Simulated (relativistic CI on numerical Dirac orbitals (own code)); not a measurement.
**Inner-shell lines of Md87+**

Calculated at this level of theory: Dirac-Coulomb-Breit CI, orbitals from a KLI potential per configuration, model QED (radiative potential, 1s self-energy scaled to tabulated hydrogen-like ionisation energies), valence Slater integrals scaled by 0.9 (own radial code, finite nucleus).

Configuration list (outside the closed core 1s2 2s2): 2p⁶3s²3p², 2p⁵3s²3p²3d, 2p⁵3s²3p²4s, 2p⁵3s²3p²4d, 2p⁵3s3p³4s, 2p⁶3s3p³. Levels of other configurations are missing.

The table holds the strongest lines. The upper levels have an inner-shell vacancy. Auger decay, open to those above the ionisation limit, is not computed, and radiative decays to configurations outside the model are missing too. Absolute energies can be off by a few tenths of a per cent, and at this charge the scaling can make term splittings too narrow, so close lines can change order. LS names give the leading component, which can be well under half, for lower levels too. Brackets number the levels in order of energy.

| λ (Å) | Upper | Lower | A (s⁻¹) | gA (s⁻¹) |
| --- | --- | --- | --- | --- |
| 0.699942 | 2p⁵3s²3p²3d ³D°3 [67] | 2p⁶3s²3p² ¹D2 [3] | 2.36e+15 | 1.65e+16 |
| 0.699682 | 2p⁵3s²3p²3d ³D°3 [104] | 2p⁶3s²3p² ³P2 [6] | 3.52e+15 | 2.46e+16 |
| 0.699677 | 2p⁵3s²3p²3d ³P°2 [66] | 2p⁶3s²3p² ³P1 [2] | 4.34e+15 | 2.17e+16 |
| 0.699419 | 2p⁵3s²3p²3d ³D°1 [23] | 2p⁶3s²3p² ³P0 [1] | 9.76e+15 | 2.93e+16 |
| 0.698886 | 2p⁵3s²3p²3d ¹F°3 [72] | 2p⁶3s²3p² ¹D2 [3] | 6.18e+15 | 4.32e+16 |
| 0.698766 | 2p⁵3s²3p²3d ³P°2 [70] | 2p⁶3s²3p² ³P1 [2] | 3.58e+15 | 1.79e+16 |
| 0.698689 | 2p⁵3s²3p²3d ¹D°2 [74] | 2p⁶3s²3p² ¹D2 [3] | 8.30e+15 | 4.15e+16 |
| 0.69867 | 2p⁵3s²3p²3d ³D°1 [71] | 2p⁶3s²3p² ³P1 [2] | 8.22e+15 | 2.47e+16 |
| 0.698626 | 2p⁵3s²3p²3d ¹P°1 [75] | 2p⁶3s²3p² ¹D2 [3] | 8.35e+15 | 2.51e+16 |
| 0.69861 | 2p⁵3s²3p²3d ³D°3 [110] | 2p⁶3s²3p² ³P2 [6] | 3.27e+15 | 2.29e+16 |
| 0.698412 | 2p⁵3s²3p²3d ¹P°1 [115] | 2p⁶3s²3p² ¹S0 [7] | 9.10e+15 | 2.73e+16 |
| 0.698116 | 2p⁵3s²3p²3d ³P°2 [112] | 2p⁶3s²3p² ³P2 [6] | 8.58e+15 | 4.29e+16 |
| 0.697937 | 2p⁵3s²3p²3d ³P°1 [113] | 2p⁶3s²3p² ³P2 [6] | 8.60e+15 | 2.58e+16 |
| 0.696876 | 2p⁵3s²3p²3d ³D°3 [116] | 2p⁶3s²3p² ³P2 [6] | 2.21e+15 | 1.55e+16 |
| 0.536188 | 2p⁵3s²3p²4d ³D°2 [196] | 2p⁶3s²3p² ³P1 [2] | 1.82e+15 | 9.11e+15 |
| 0.535956 | 2p⁵3s²3p²4d ¹F°3 [210] | 2p⁶3s²3p² ¹D2 [3] | 1.45e+15 | 1.02e+16 |
| 0.53573 | 2p⁵3s²3p²4d ³D°3 [321] | 2p⁶3s²3p² ³P2 [6] | 1.64e+15 | 1.15e+16 |
| 0.535624 | 2p⁵3s²3p²4d ³P°2 [322] | 2p⁶3s²3p² ³P2 [6] | 2.39e+15 | 1.19e+16 |
| 0.526173 | 2p⁵3s²3p²3d ³D°2 [219] | 2p⁶3s²3p² ¹D2 [3] | 2.58e+15 | 1.29e+16 |
| 0.526056 | 2p⁵3s²3p²3d ³D°1 [218] | 2p⁶3s²3p² ³P1 [2] | 5.72e+15 | 1.72e+16 |
| 0.526052 | 2p⁵3s²3p²3d ³G°3 [221] | 2p⁶3s²3p² ¹D2 [3] | 5.26e+15 | 3.68e+16 |
| 0.525966 | 2p⁵3s²3p²3d ³D°1 [129] | 2p⁶3s²3p² ³P0 [1] | 7.04e+15 | 2.11e+16 |
| 0.525916 | 2p⁵3s²3p²3d ³D°2 [219] | 2p⁶3s²3p² ³P1 [2] | 3.23e+15 | 1.62e+16 |
| 0.525481 | 2p⁵3s²3p²3d ³P°2 [222] | 2p⁶3s²3p² ¹D2 [3] | 3.45e+15 | 1.73e+16 |
| 0.525386 | 2p⁵3s²3p²3d ³P°1 [223] | 2p⁶3s²3p² ¹D2 [3] | 6.69e+15 | 2.01e+16 |
| 0.525301 | 2p⁵3s²3p²3d ³P°1 [337] | 2p⁶3s²3p² ³P2 [6] | 6.56e+15 | 1.97e+16 |
| 0.525295 | 2p⁵3s²3p²3d ³D°2 [338] | 2p⁶3s²3p² ³P2 [6] | 5.66e+15 | 2.83e+16 |
| 0.525224 | 2p⁵3s²3p²3d ³P°2 [222] | 2p⁶3s²3p² ³P1 [2] | 3.48e+15 | 1.74e+16 |
| 0.525179 | 2p⁵3s²3p²3d ³D°3 [339] | 2p⁶3s²3p² ³P2 [6] | 7.04e+15 | 4.93e+16 |
| 0.525168 | 2p⁵3s²3p²3d ³D°1 [341] | 2p⁶3s²3p² ¹S0 [7] | 6.64e+15 | 1.99e+16 |
| 0.524535 | 2p⁵3s²3p²3d ³F°3 [225] | 2p⁶3s²3p² ¹D2 [3] | 1.74e+15 | 1.22e+16 |
| 0.42477 | 2p⁵3s²3p²4d ³G°3 [397] | 2p⁶3s²3p² ¹D2 [3] | 1.40e+15 | 9.81e+15 |
| 0.424715 | 2p⁵3s²3p²4d ³F°2 [398] | 2p⁶3s²3p² ¹D2 [3] | 1.82e+15 | 9.10e+15 |
| 0.424158 | 2p⁵3s²3p²4d ³D°2 [454] | 2p⁶3s²3p² ³P2 [6] | 2.41e+15 | 1.21e+16 |
| 0.424142 | 2p⁵3s²3p²4d ³D°3 [455] | 2p⁶3s²3p² ³P2 [6] | 2.52e+15 | 1.76e+16 |

Time and hardware: the calculation behind this took 1 s on one thread (processor not recorded).
